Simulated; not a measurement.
Ti2+, configuration [Ar] 3d1 4s1 (not the ground configuration).

Calculated with a radial shooting solver on a logarithmic mesh with Libxc functionals: Dirac Kohn-Sham, AM05, spin-unpolarised, spherical densities, finite nucleus; open shells fill j = l - 1/2 first; Fermi nuclear charge, rms radius 3.5921 fm.

Energy parts (hartree):
total: -850.95802
kinetic: 858.94200
electron-nucleus: -2009.94803
Hartree: 339.64177
exchange-correlation: -39.59375

Orbitals (lengths in bohr, moments of r in powers of bohr; r(90%) holds 90 % of the orbital's charge):
| orbital | occ. | eigenvalue (hartree) | r(90%) |
|---|---|---|---|
| 1s1/2 | 2 | -179.3020 | 0.124 |
| 2s1/2 | 2 | -20.54247 | 0.506 |
| 2p1/2 | 2 | -17.30338 | 0.475 |
| 2p3/2 | 4 | -17.09204 | 0.479 |
| 3s1/2 | 2 | -3.10477 | 1.49 |
| 3p1/2 | 2 | -2.24383 | 1.62 |
| 3p3/2 | 4 | -2.21855 | 1.63 |
| 3d3/2 | 1 | -0.91320 | 2.19 |
| 3d5/2 | 0 | -0.91097 | 2.19 |
| 4s1/2 | 1 | -0.69458 | 4.08 |

The highest occupied level is 4s1/2 at -18.900 eV. The configuration is held as typed, so some empty levels lie below it. Summed over all electrons, <r^2> = 22.14 bohr^2, which gives a Langevin (diamagnetic) susceptibility term of -17.5 x 10^-6 cm^3/mol. The electron density at the nucleus is 8455 e/bohr^3. The density falls to 0.001 e/bohr^3 at r = 3.88 bohr.

Time and hardware: the calculation behind this took 0.09 s (wall time) on one thread (processor not recorded).
